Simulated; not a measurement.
Molecule: CuBr2, net charge 0, doublet state. The spin state was set by rule; other spins were not relaxed. 
Coordinates optimised at B3LYP-D3(BJ)/def2-TZVP:
```
Cu
Br 1 2.2242
Br 1 2.2242 2 180.00
```
Charge 0, spin multiplicity 2.

Property: vertical electron affinity (to the singlet state of charge -1; a negative value means that the extra electron is unbound and the number depends on the basis; each state is the SCF solution reached for its spin; for the doublet the Hartree-Fock reference is unstable and T1 is 0.063), in eV. UHF or UKS for open shells. Spin-orbit coupling is left out. Non-relativistic. Anions need diffuse functions: def2-D sets add few. 

```json
[
 {"level": "PBE/def2-TZVPD", "program": "unnamed code", "vertical electron affinity (eV)": "3.88"},
 {"level": "r2SCAN/def2-TZVPD", "program": "unnamed code", "vertical electron affinity (eV)": "___"},
 {"level": "PBE0/def2-TZVPD", "program": "unnamed code", "vertical electron affinity (eV)": "4.22"},
 {"level": "BHLYP/def2-TZVPD", "program": "unnamed code", "vertical electron affinity (eV)": "4.22"},
 {"level": "wB97X/def2-TZVPD", "program": "unnamed code", "vertical electron affinity (eV)": "4.57"}
]
```

What belongs in the gaps?


- r2SCAN/def2-TZVPD, vertical electron affinity (eV): 3.97
